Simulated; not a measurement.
PBE against PBE0 for GeH(OH)3, multiplicity 1. Each level is taken at its own relaxed geometries (where no basis is named, def2-TZVP; correlated levels with the program's default frozen cores; DFT functionals carry a dispersion term only where D3 is named).

The structure compared is the lowest at PBE0 among those that both levels reach and that pass the checks made (modes over 15 cm⁻¹, clear bonding, no singlet with degenerate open orbitals and, where defined, T1 under 0.022 for singlets or 0.03 for open shells and <S²> within 0.1 of the pure value). Its geometry at PBE:

```xyz
8

Ge    -0.1579    -0.0273     0.4659
H     -0.3948    -0.0362     1.9854
O      1.5447    -0.3304    -0.0267
H      2.0722     0.4850     0.0196
O     -0.7002     1.5863    -0.0928
H     -0.8626     1.5840    -1.0521
O     -1.0527    -1.3414    -0.3480
H     -0.4488    -1.8090    -0.9515
```
Charge 0, spin multiplicity 1.

```json
[
 {"quantity": "mean Ge–H bond (Å)", "PBE": "1.538", "PBE0": "(withheld)", "MP2": "1.518"},
 {"quantity": "mean O–Ge bond (Å)", "PBE": "1.792", "PBE0": "(withheld)", "MP2": "1.766"},
 {"quantity": "mean O–H bond (Å)", "PBE": "0.973", "PBE0": "(withheld)", "MP2": "0.965"},
 {"quantity": "highest mode (cm⁻¹)", "PBE": "3727", "PBE0": "(withheld)", "MP2": "3848"},
 {"quantity": "harmonic zero-point energy (kcal/mol)", "PBE": "29.59", "PBE0": "(withheld)", "MP2": "30.87"}
]
```

Estimate the withheld PBE0 values from the levels shown.


- mean Ge–H bond (Å), PBE0: 1.526
- mean O–Ge bond (Å), PBE0: 1.766
- mean O–H bond (Å), PBE0: 0.961
- highest mode (cm⁻¹), PBE0: 3898
- harmonic zero-point energy (kcal/mol), PBE0: 30.85

PBE − PBE0: mean Ge–H bond (Å) +0.012; mean O–Ge bond (Å) +0.026; mean O–H bond (Å) +0.012; highest mode (cm⁻¹) -171; harmonic zero-point energy (kcal/mol) -1.25.

From some starts the two end differently, for example:
- square pyramidal with the centre at the apex: PBE gives same bonds, four-coordinate with largest angles of 115° and 115° (Cs minimum); PBE0 gives same bonds, tetrahedral (C1 minimum, 0.0 kcal/mol above the structure compared).

The ab initio and DFT runs are restricted. MP2 started from a stationary point reached with PBE0/def2-TZVP. Only some starts were tried; other isomers or loose complexes may lie lower. Modes are matched by rank, not by symmetry. 

PBE0 is itself an approximate functional, so these are differences between two approximations. Differences are taken before rounding.
Bonds are judged by distance (1.2 times the sum of covalent radii, 1.32 for bridging hydrogen, 1.5 where pieces are held stiffly; atoms across a flat four-ring of two O, N, S or halogen bridges, and doubly bridged s-block atoms, are not joined).
